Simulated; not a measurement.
All-electron atom: Ga II in [Ar] 3d10 4s2. All-electron calculation, Dirac Kohn-Sham, exchange-only LDA, spin-unpolarised, spherical densities, finite nucleus; Fermi nuclear charge, rms radius 3.9973 fm. Program: a radial shooting solver on a logarithmic mesh with Libxc functionals.

Radial electron density D(r) = 4 pi r^2 rho(r):

r (bohr),D(r) (e/bohr)
0.002774,1.910
0.003612,3.032
0.004741,4.803
0.006173,7.352
0.008103,11.08
0.01055,15.94
0.01374,21.91
0.01803,28.61
0.02348,34.39
0.03082,37.80
0.04014,37.33
0.05268,33.69
0.0686,30.67
0.08932,32.49
0.1172,39.37
0.1527,43.81
0.2004,38.34
0.2609,26.78
0.3425,21.07
0.446,24.52
0.5807,26.24
0.7622,19.69
0.9925,10.70
1.303,4.804
1.696,2.411
2.227,1.302
2.899,0.5890
3.775,0.1730
4.955,0.02586
6.453,0.001842

D(r) has 3 maxima, at r = 0.0339, 0.154, 0.540 bohr, and minima at 0.0725, 0.342 bohr, inside which lie 2.11, 10.95 electrons.

Run time: the calculation behind this took 0.11 s (wall time) on one thread (processor not recorded).
